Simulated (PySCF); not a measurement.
**Radial density of Rn³⁺ (radon, charge +3)**

revPBE, [Xe] 4f14 5d10 6s2 6p3, high-spin 4S determinant. All numbers are calculated (PySCF 2.14, scalar relativity by spin-free X2C-1e, in x2c-QZVPPall (16s10p9d6f1g, 142 functions)).

```csv
r (bohr),4πr²ρ (e/bohr),4πr²(ρα − ρβ)
0.0171,107.8,0.0307
0.0288,129.5,0.0564
0.0484,164.9,0.0211
0.0814,129.0,0.0146
0.137,155.3,0.0801
0.230,90.95,0.0691
0.388,96.69,0.0356
0.652,34.06,0.4599
1.10,18.05,-0.0285
1.84,4.957,1.9912
3.10,0.7008,0.5661
5.22,0.005818,0.0055
```

Densities and radii are taken from the X2C orbitals without a picture-change correction, which distorts them close to the nucleus.

Spin-orbit coupling, which splits the p, d and f shells strongly at this Z, is absent. Spin-orbit coupling is strong in this species (close to jj coupling), so the high-spin LS determinant is a model state, not a physical level.

Question: Where is the radial spin density 4πr²(ρα − ρβ) most negative, and why is it negative at all?

Answer: Around r = 1.10 bohr, down to -0.0285 e/bohr: exchange with the open shell polarises the paired shells in an unrestricted calculation.
